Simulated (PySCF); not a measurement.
## Gas-phase XPS of Cu(CO)(NH2), computed

Compound: Cu(CO)(NH2), CH₂CuNO (singlet state).
Structure used (PBE0-D3(BJ)/def2-SVP), in Å, numbered top down from 1:
```xyz
6
CH2CuNO angstrom
Cu     0.001    0.002    0.303
C      0.007    0.004    2.094
O      0.009    0.004    3.229
N     -0.004   -0.001   -1.482
H      0.554   -0.609   -2.072
H     -0.568    0.600   -2.073
```

The calculation used PySCF, delta-SCF UKS SCAN, pcX-2 on the ionised atom (unc-x2c-TZVPall on a metal), pcseg-1 elsewhere, spin-free X2C. Vertical ΔSCF values, vacuum level as zero.

Q: Give the core binding energies atom by atom.

A: 
```tsv
atom(s)	bonded to	level	binding energy (eV)	2p1/2 (eV)	count
N4	2 H and Cu	N 1s	403.15	–	1
O3	C	O 1s	540.55	–	1
Cu1	N and C	Cu 2p3/2	939.45	960.11	1
```

Q: Which effective nuclear charge Zeff reproduces each element's mean 1s value in the hydrogen-like formula E = 13.606 eV × Zeff²?

A: N (Z = 7): mean 403.2 eV, Zeff = 5.44, Z − Zeff = 1.56; O (Z = 8): mean 540.6 eV, Zeff = 6.30, Z − Zeff = 1.70. Means run over the listed sites, weighted by atom count.

Q: Give the binding energy of Cu 2p3/2 of Cu1 in hartree and in kJ/mol.

A: 939.45 eV = 34.5242 Eh = 90643 kJ/mol.

Not every level is listed. For 2p shells one spin-free hole was relaxed; a mean-field spin–orbit operator and the ground-state splitting of the three 2p orbitals were then diagonalised within the shell. The shell's mean is (2 × 2p3/2 + 2p1/2)/3, and the degeneracies 2j + 1 give areas of 2:1. 2p1/2 minus 2p3/2 (ligand field included): Cu 20.65 eV. Satellites of the metal's 2p lines aren't described. No level of carbon is listed. Isolated species at its PBE0-D3(BJ)/def2-SVP geometry, gas phase. Metal 2p energies of this one-determinant scheme are less reliable than its 1s energies.

The run took 12 s of wall time on x86-64 server, one thread, on a shared host.
